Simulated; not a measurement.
Input:
A basis named .json is the Basis Set Exchange file of that set.

Input:
```yaml
crystal:
  periodic: [false, false, false]
  atoms:
    - {symbol: Cd, position_ang: [0.00000000, 0.00000000, 0.00000000]}
    - {symbol: F, position_ang: [-0.00000000, -0.00000000, -1.98321814]}
    - {symbol: F, position_ang: [0.00000000, 0.00000000, 1.98321814]}
basis:
  gaussian:
    orbitals: def2-TZVPPD.json
total_charge: 1
magnetization: {spin_polarized: true, initial_magnetization: 1}
correlation: {method: ccsd_t, electrons: outside_noble_gas}
```

What final total energy does it print?

-366.33012 Eh (CCSD(T)/def2-TZVPPD). The basis has 136 functions.

The spin state was set by rule; other spins were not relaxed.
